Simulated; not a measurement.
The gradient vanishes at this geometry of [Zn(OH)]+ (point group Cs).

```xyz
3

Zn    -0.8114    -0.8072    -0.6980
O      0.4437    -0.0866     0.3326
H      0.3676     0.8937     0.3653
```
Charge +1, spin multiplicity 1.

Problem. Is this stationary point a minimum or a saddle point for PBE/def2-TZVP, restricted? Give the evidence from the Hessian.

Solution. Minimum. Vibrational wavenumbers (cm⁻¹): 644, 898, 3599.
